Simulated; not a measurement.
H3Si2, charge +1, singlet, at a GFN2-xTB geometry (a state made from the parent by changing its charge). Base run: PBE/6-31G* run with an electronic-structure code.

The input:
Input:
```yaml
crystal:
  periodic: [false, false, false]
  atoms:
    - {symbol: Si, position_ang: [1.08973843, -0.57099265, 0.15543880]}
    - {symbol: Si, position_ang: [-0.96008937, 0.45684283, -0.11017245]}
    - {symbol: H, position_ang: [1.98893461, 0.44226541, -0.48189672]}
    - {symbol: H, position_ang: [-1.79656936, 1.60018563, -0.54775697]}
    - {symbol: H, position_ang: [-2.00745197, -0.44435350, 0.39592494]}
basis:
  gaussian:
    orbitals: 6-31G*
hamiltonian:
  xc: pbe
total_charge: 1
```

The bond that is stretched is that between atoms 3 and 1. A test that says stable can miss a lower solution.

Each row names what was changed in the base input (with any setting that the change needs).

```csv
change,ΔE vs base (kcal/mol),<S^2>,stability test says
base,0.000,0.000,minimum (restricted orbitals)
spin_polarized = on; lower_state_search = off,0.000,0.000,undecided (no full test)
spin_polarized = on; lower_state_search = standard,-3.66,0.642,minimum
bond × 1.25,12.72,0.000,minimum (restricted orbitals)
spin_polarized = on; lower_state_search = off; bond × 1.25,12.72,0.000,undecided (no full test)
spin_polarized = on; lower_state_search = standard; bond × 1.25,9.79,0.603,minimum
bond × 1.5,35.76,0.000,minimum (restricted orbitals)
spin_polarized = on; lower_state_search = off; bond × 1.5,35.76,0.000,undecided (no full test)
spin_polarized = on; lower_state_search = standard; bond × 1.5,32.07,0.720,minimum
bond × 1.8,57.66,0.000,minimum (restricted orbitals)
spin_polarized = on; lower_state_search = off; bond × 1.8,57.66,0.000,undecided (no full test)
spin_polarized = on; lower_state_search = standard; bond × 1.8,40.92,1.020,minimum
bond × 2.2,72.1,0.000,minimum (restricted orbitals)
spin_polarized = on; lower_state_search = off; bond × 2.2,72.1,0.000,undecided (no full test)
spin_polarized = on; lower_state_search = standard; bond × 2.2,44.51,1.005,minimum
bond × 3.0,76.6,0.000,minimum (restricted orbitals)
spin_polarized = on; lower_state_search = off; bond × 3.0,76.6,0.000,undecided (no full test)
spin_polarized = on; lower_state_search = standard; bond × 3.0,47.31,1.003,minimum
```

Where a bond breaks into two radicals, a solution with restricted orbitals usually stops being the lowest and lies too high; an unrestricted one lies lower at the price of spin contamination, which <S^2> shows.
